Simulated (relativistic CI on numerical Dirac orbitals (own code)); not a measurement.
**Forbidden transitions in Pa¹⁷⁺**

These numbers are calculated, not measured: Dirac-Coulomb-Breit CI, orbitals from a KLI potential per configuration, a model potential for QED, unscaled Slater integrals (own radial code, finite nucleus).

Configurations in the expansion (outside the closed core [Kr] 4d10 4f14): 5s2.5p6.5d6, 5s2.5p6.5d5.5f, 5s2.5p5.5d7, 5s2.5p6.5d5.6s, 5s2.5p4.5d8, 5s2.5p6.5d5.5g, 5s2.5p6.5d5.6p, 5s.5p6.5d7, 5s2.5p6.5d4.6s2, 5s2.5p6.5d4.5f.6s, 5s2.5p6.5d5.6d, 5p6.5d8, 5s2.5p6.5d5.7s, 5s.5p6.5d5.6s2, 5s.5p6.5d6.6s, 5p6.5d7.6s. Levels of other configurations are missing.

```tsv
λ vac (Å)	Lower	Upper	Type	A (s⁻¹)	gf	Branching (%)
717.31	5s2.5p6.5d6 5D_4 [1]	5s2.5p6.5d6 3H_4 [18]	M1	2.87e+02	1.99e-07	2.5
865.84	5s2.5p6.5d6 5D_4 [1]	5s2.5p6.5d6 3F_3 [15]	M1	1.00e+03	7.89e-07	46.9
870.30	5s2.5p6.5d6 3P_2 [2]	5s2.5p6.5d6 5D_2 [16]	M1	2.58e+02	1.46e-07	2.1
903.47	5s2.5p6.5d6 5D_4 [1]	5s2.5p6.5d6 1G_4 [14]	M1	9.43e+01	1.04e-07	23.4
958.31	5s2.5p6.5d6 3P_2 [2]	5s2.5p6.5d6 3F_3 [15]	M1	1.02e+03	9.82e-07	47.7
1027.5	5s2.5p6.5d6 5D_1 [5]	5s2.5p6.5d6 3P_1 [23]	M1	3.28e+03	1.56e-06	38.4
1033.4	5s2.5p6.5d6 3P_2 [2]	5s2.5p6.5d6 3P_1 [13]	M1	5.11e+02	2.45e-07	16.5
1044.1	5s2.5p6.5d6 3P_2 [2]	5s2.5p6.5d6 3D_2 [12]	M1	6.25e+02	5.11e-07	29.9
1087.9	5s2.5p6.5d6 5D_4 [6]	5s2.5p6.5d6 3G_3 [21]	M1	8.82e+02	1.10e-06	12.9
1130.3	5s2.5p6.5d6 5D_4 [1]	5s2.5p6.5d6 3G_3 [10]	M1	2.46e+03	3.30e-06	75.3
1135.1	5s2.5p6.5d6 5D_3 [4]	5s2.5p6.5d6 3D_3 [19]	M1	4.67e+03	6.32e-06	44.9
1185.9	5s2.5p6.5d6 5D_4 [6]	5s2.5p6.5d6 3H_5 [20]	M1	3.09e+02	7.18e-07	5.2
1234.7	5s2.5p6.5d6 5D_4 [6]	5s2.5p6.5d6 3D_3 [19]	M1	3.70e+03	5.92e-06	35.5
1275.2	5s2.5p6.5d6 5D_4 [1]	5s2.5p6.5d6 3G_5 [7]	M1	1.20e+03	3.22e-06	97.0
1278.3	5s2.5p6.5d6 3G_5 [7]	5s2.5p6.5d6 1I_6 [22]	M1	1.26e+03	4.01e-06	30.5
1293.1	5s2.5p6.5d6 3P_2 [2]	5s2.5p6.5d6 3G_3 [10]	M1	5.68e+02	9.96e-07	17.3
1313.5	5s2.5p6.5d6 5D_4 [6]	5s2.5p6.5d6 3H_4 [18]	M1	9.16e+03	2.13e-05	78.7
1314.3	5s2.5p6.5d6 3H_6 [8]	5s2.5p6.5d6 1I_6 [22]	M1	2.85e+03	9.60e-06	69.2
1338.7	5s2.5p6.5d6 3P_2 [2]	5s2.5p6.5d6 3F_2 [9]	M1	3.94e+03	5.30e-06	98.2
1340.5	5s2.5p6.5d6 3F_2 [9]	5s2.5p6.5d6 3P_1 [23]	M1	1.16e+03	9.40e-07	13.6
1380.4	5s2.5p6.5d6 3P_0 [3]	5s2.5p6.5d6 3P_1 [13]	M1	2.25e+03	1.93e-06	72.9
1431.2	5s2.5p6.5d6 5D_3 [4]	5s2.5p6.5d6 5D_2 [16]	M1	9.38e+03	1.44e-05	75.2
1441.8	5s2.5p6.5d6 3F_2 [9]	5s2.5p6.5d6 3G_3 [21]	M1	1.83e+03	3.99e-06	26.7
1445.4	5s2.5p6.5d6 3G_5 [7]	5s2.5p6.5d6 3H_5 [20]	M1	1.78e+03	6.14e-06	29.9
1475.8	5s2.5p6.5d6 5D_1 [5]	5s2.5p6.5d6 5D_0 [17]	M1	1.46e+04	4.76e-06	99.5
1491.6	5s2.5p6.5d6 3H_6 [8]	5s2.5p6.5d6 3H_5 [20]	M1	3.37e+03	1.24e-05	56.6
1498.7	5s2.5p6.5d6 3G_3 [10]	5s2.5p6.5d6 3G_3 [21]	M1	2.88e+03	6.79e-06	42.0
1580.3	5s2.5p6.5d6 5D_4 [1]	5s2.5p6.5d6 5D_4 [6]	M1	5.33e+03	1.80e-05	100.0
1589.0	5s2.5p6.5d6 5D_1 [5]	5s2.5p6.5d6 5D_2 [16]	M1	2.67e+03	5.05e-06	21.4
1639.6	5s2.5p6.5d6 3G_5 [7]	5s2.5p6.5d6 3H_4 [18]	M1	1.68e+03	6.10e-06	14.4
1711.5	5s2.5p6.5d6 3F_2 [9]	5s2.5p6.5d6 3D_3 [19]	M1	1.30e+03	3.99e-06	12.5
1780.2	5s2.5p6.5d6 5D_4 [1]	5s2.5p6.5d6 5D_3 [4]	M1	3.97e+03	1.32e-05	79.0
1785.2	5s2.5p6.5d6 3P_0 [11]	5s2.5p6.5d6 3P_1 [23]	M1	1.65e+03	2.37e-06	19.3
1792.2	5s2.5p6.5d6 3G_3 [10]	5s2.5p6.5d6 3D_3 [19]	M1	3.91e+02	1.32e-06	3.8
1903.7	5s2.5p6.5d6 3P_1 [13]	5s2.5p6.5d6 3P_1 [23]	M1	1.40e+03	2.29e-06	16.5
1924.1	5s2.5p6.5d6 3P_2 [2]	5s2.5p6.5d6 5D_1 [5]	M1	4.82e+03	8.02e-06	93.5
1963.3	5s2.5p6.5d6 3G_3 [10]	5s2.5p6.5d6 3H_4 [18]	M1	2.76e+02	1.43e-06	2.4
1970.8	5s2.5p6.5d6 5D_3 [4]	5s2.5p6.5d6 3D_2 [12]	M1	1.19e+03	3.48e-06	57.1
2071.2	5s2.5p6.5d6 3D_2 [12]	5s2.5p6.5d6 3G_3 [21]	M1	2.10e+02	9.47e-07	3.1
2109.5	5s2.5p6.5d6 5D_4 [6]	5s2.5p6.5d6 1G_4 [14]	M1	1.91e+02	1.15e-06	47.5
2220.7	5s2.5p6.5d6 3P_2 [2]	5s2.5p6.5d6 5D_3 [4]	M1	1.05e+03	5.44e-06	20.9
2246.5	5s2.5p6.5d6 1G_4 [14]	5s2.5p6.5d6 3G_3 [21]	M1	8.74e+02	4.63e-06	12.7
2708.4	5s2.5p6.5d6 1G_4 [14]	5s2.5p6.5d6 3H_5 [20]	M1	4.43e+02	5.36e-06	7.4
3095.9	5s2.5p6.5d6 5D_3 [4]	5s2.5p6.5d6 3G_3 [10]	M1	1.53e+02	1.54e-06	4.7
3617.3	5s2.5p6.5d6 3P_0 [3]	5s2.5p6.5d6 5D_1 [5]	M1	3.34e+02	1.97e-06	6.5
```

Terms are leading LS components. Brackets give the number of a level in order of energy, since labels repeat. The list gives strong lines, with weight on those to low levels, among the lowest 200 of 2842 levels, so that lines to higher ones, which can be the strongest, are missing. Levels whose partners in the same complex of configurations lie outside the list can be far off, and so can their lines. Rates are taken at the computed energies, electric ones in the length gauge.

At this charge energies of transitions that change n are usually good to better than 1 %, and those within a shell (Δn = 0) to a few per cent. Terms inside the open d or f shell come out 10 to 20 % too wide with unscaled integrals.

LS names give the leading component of a level, which can be under half, so a name can repeat, a term be missing and a line seem to break the LS rules.

The run behind this needed 4.3 s (wall time) on one thread (processor not recorded).
